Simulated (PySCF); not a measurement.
## Finite-field polarisability of N⁺ (nitrogen, charge +1)

[He] 2s2 2p2, high-spin 3P determinant. Calculation: PySCF 2.14, in aug-cc-pVTZ-DK (5s4p3d2f, 46 functions); the spin-free X2C one-electron Hamiltonian (Gaussian nucleus). Frozen: 1s2. Energy changes in a uniform field (μhartree):

```tsv
axis	F (au)	HF	MP2	CCSD	CCSD(T)
x	0.0071	-100.674	-91.256	-92.343	-92.459
x	0.0142	-402.686	-365.124	-369.416	-369.880
y	0.0072	-100.974	-96.947	-95.742	-95.791
y	0.0144	-403.939	-387.861	-383.046	-383.243
```

By symmetry the remaining axis equals y.

Problem. Derive α along x at CCSD(T) from the two fields.

Solution. With ΔE = −αF²/2 − γF⁴/24, α = −(16 ΔE(F) − ΔE(2F))/(6F²) = 3.668 bohr³.

Problem. And the mean polarisability at each level?

Solution. The components xx, yy, zz at CCSD(T) are 3.668, 3.695, 3.695, the third axis being equal by symmetry to one of the two computed. Means: HF 3.928, MP2 3.700, CCSD 3.683, CCSD(T) 3.686 bohr³.
